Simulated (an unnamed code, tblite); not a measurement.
Removing and adding an electron: Mn tetrabenzoporphyrin (C36H20MnN4). Total charge 0; quartet. Geometry: PBE-D4/def2-SVP. The unnamed code, gas phase; energy differences of separate SCF runs; the oxidised species was run as a quintet alone; the reduced species was run as a triplet alone.

Cartesian coordinates in Å:
```
C -4.128 -0.917 5.195
C -4.836 0.176 4.631
C -4.390 0.799 3.463
C -3.215 0.311 2.857
C -2.507 -0.782 3.420
C -2.963 -1.405 4.600
C -1.371 -1.017 2.557
C -0.421 -2.013 2.764
C 0.673 -2.258 1.953
N 1.005 -1.551 0.800
C 2.172 -2.134 0.310
C 2.855 -1.742 -0.828
C 2.485 -0.697 -1.670
N 1.374 0.115 -1.504
C 1.374 1.020 -2.555
C 0.422 2.015 -2.763
C -0.673 2.258 -1.954
N -1.004 1.552 -0.799
C -2.172 2.134 -0.310
C -2.854 1.743 0.828
C -2.483 0.700 1.672
N -1.372 -0.113 1.507
C -2.596 3.231 -1.166
C -3.684 4.119 -1.113
C -3.800 5.084 -2.123
C -2.849 5.162 -3.166
C -1.764 4.278 -3.220
C -1.645 3.310 -2.208
C 2.511 0.786 -3.417
C 2.967 1.409 -4.596
C 4.132 0.921 -5.191
C 4.840 -0.173 -4.628
C 4.393 -0.795 -3.460
C 3.218 -0.307 -2.854
C 2.593 -3.234 1.164
C 3.680 -4.124 1.109
C 3.794 -5.091 2.117
C 2.843 -5.169 3.161
C 1.759 -4.282 3.216
C 1.643 -3.312 2.206
H -4.507 -1.385 6.116
H -5.751 0.537 5.126
H -4.946 1.646 3.033
H -2.421 -2.253 5.044
H -0.551 -2.658 3.644
H 3.764 -2.300 -1.088
H 0.553 2.659 -3.643
H -3.763 2.301 1.089
H -4.429 4.065 -0.305
H -4.643 5.791 -2.105
H -2.965 5.930 -3.946
H -1.029 4.347 -4.037
H 2.426 2.257 -5.041
H 4.510 1.390 -6.113
H 5.755 -0.534 -5.121
H 4.949 -1.642 -3.030
H 4.424 -4.070 0.301
H 4.635 -5.800 2.099
H 2.957 -5.938 3.939
H 1.024 -4.351 4.032
Mn 0.001 0.001 0.001
```

The xTB rows come from tblite. Single mean-field runs in def2-TZVP are fitted with def2-universal-jkfit. HOMO above LUMO, or a gap near zero within one spin, warns that the state may not be the lowest or that an electron is smeared out. The order of the spin states hangs on the level: the sextet lies 0.51 eV below the quartet at PBE0-D4/def2-TZVP, but 0.39 eV above it at PBE-D4/def2-TZVP.

```tsv
level	−HOMO (eV)	vertical IE (eV)	−LUMO (eV)	vertical EA (eV)	HOMO–LUMO gap (eV)	IE − EA (eV)	remarks
GFN1-xTB	–	11.82	–	8.33	–	3.49	–
GFN2-xTB	–	10.95	–	7.28	–	3.67	–
PBE-D4/def2-TZVP	3.81	5.59	3.55	–	0.25	–	gap within one spin near zero (+1 quintet), spin-contaminated (⟨S²⟩ 3.94) (quartet)
r2SCAN-D4/def2-TZVP	3.78	5.40	3.33	–	0.45	–	spin-contaminated (⟨S²⟩ 4.02) (quartet)
PBE0-D4/def2-TZVP	4.63	5.95	2.63	–	2.00	–	spin-contaminated (⟨S²⟩ 3.91) (quartet)
```

Run but left out: PBE-D4/def2-TZVP, r2SCAN-D4/def2-TZVP, PBE0-D4/def2-TZVP (charge -1 triplet: ⟨S²⟩ 2.69 to 3.08, where a pure state has 2.00).   HOMO and LUMO are the levels of the spin that leaves or enters (xTB has no such levels and no spin-polarisation term). Other spin states of the ions may lie lower, which would lower the ionisation energy or raise the affinity. Raw xTB energy differences between charge states are shifted by several eV; the methods need an empirical correction for them.

Wall-clock times with 61 atoms in the input: r2SCAN-D4/def2-TZVP single point in the unnamed code (2 runs), 31 to 51 s each on one NVIDIA H100 GPU, with 4 threads; PBE-D4/def2-TZVP single point in the unnamed code (2 runs), 39 to 47 s each on one NVIDIA H100 GPU, with 4 threads; PBE0-D4/def2-TZVP single point in the unnamed code (2 runs), 64 s to 1.8 min each on one NVIDIA H100 GPU, with 4 threads. They ran on 4 threads of AMD EPYC 7R13, plus one NVIDIA H100 GPU. The hosts and some GPUs were shared, and the unnamed code was a development build.
